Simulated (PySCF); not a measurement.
Species: 4-methoxybenzylamine, C8H11NO.
SMILES with atom numbers: `[CH3:1][O:2][c:3]1[cH:4][cH:5][c:6]([CH2:7][NH2:8])[cH:9][cH:10]1` (hydrogens: H11, H12, H13 on C1; H14 on C4; H15 on C5; H16, H17 on C7; H18, H19 on N8; H20 on C9; H21 on C10)

Computed, not measured: PBE0-D3(BJ)/def2-SVP geometry optimisation, gas phase in PySCF.

Q: What internal coordinates does the optimisation give?

A: 
```json
{"bond": "C1–O2", "length (Å)": "1.398", "order": "single"}
{"bond": "O2–C3", "length (Å)": "1.351", "order": "single"}
{"bond": "C3–C4, C3–C10", "length (Å)": "1.400", "order": "aromatic"}
{"bond": "C4–C5, C9–C10", "length (Å)": "1.391", "order": "aromatic"}
{"bond": "C5–C6, C6–C9", "length (Å)": "1.398", "order": "aromatic"}
{"bond": "C6–C7", "length (Å)": "1.509", "order": "single"}
{"bond": "C7–N8", "length (Å)": "1.447", "order": "single"}
{"bond": "C1–H11, C1–H12, C1–H13", "length (Å)": "1.102", "order": "single"}
{"bond": "C4–H14, C10–H21", "length (Å)": "1.091", "order": "single"}
{"bond": "C5–H15, C9–H20", "length (Å)": "1.093", "order": "single"}
{"bond": "C7–H16, C7–H17", "length (Å)": "1.108", "order": "single"}
{"bond": "N8–H18, N8–H19", "length (Å)": "1.017", "order": "single"}
```

Bonds in one row agree within 0.01 Å and their mean is given. Orders are formal, as drawn. A selection of angles:
```json
{"angle": "C1–O2–C3", "degrees": "118.7"}
{"angle": "O2–C3–C4", "degrees": "116.2"}
{"angle": "O2–C3–C10", "degrees": "124.6"}
{"angle": "C4–C3–C10", "degrees": "119.2"}
{"angle": "C3–C4–C5", "degrees": "120.2"}
{"angle": "C4–C5–C6", "degrees": "121.3"}
{"angle": "C5–C6–C7", "degrees": "121.0"}
{"angle": "C5–C6–C9", "degrees": "117.9"}
{"angle": "C6–C7–N8", "degrees": "112.1"}
{"angle": "H18–N8–C7", "degrees": "110.9"}
{"angle": "H19–N8–C7", "degrees": "110.4"}
```

Dihedral angles: C1–O2–C3–C4 180° (antiperiplanar); C5–C6–C7–N8 154° (antiperiplanar). The mirror-image conformer, all signs reversed, is as good.

The C–C distances run from 1.387 Å (C4–C5, aromatic) to 1.509 Å (C6–C7, drawn single), a spread of 0.122 Å. The 6-membered ring C3–C4–C5–C6–C9–C10 has internal angles of 117.9° to 121.6°; it is planar, 0.00 Å rms from its mean plane, widest ring torsion 1°. N8 (primary amine nitrogen) is pyramidal (angles 110.9°, 110.4° and 107.2°, sum 328.5°, 0.38 Å off the plane of its three neighbours). Of the pairs four or more bonds apart, C1···H21 is among the closest relative to their van der Waals radii: 2.54 Å, 88 % of the sum of Bondi's values. The C–O distances run from 1.351 Å (O2–C3, drawn single) to 1.398 Å (C1–O2, drawn single), a spread of 0.047 Å.

Point group: C1 (no symmetry element, even within 0.4 Å). No PBE0-D3(BJ)/def2-SVP frequencies stand behind this structure, so it isn't proved a minimum. One conformer, not necessarily the lowest (C1–O2–C3–C4 180°, C5–C6–C7–N8 154°, C6–C7–N8–H 174° and -68°).

Time and hardware: the PBE0-D3(BJ)/def2-SVP geometry optimisation behind this (21 atoms in its input) needed 3.5 min of wall time on one thread of Arm Neoverse V1, with a peak memory of 0.9 GiB. The host was shared with other jobs, which can slow a run.
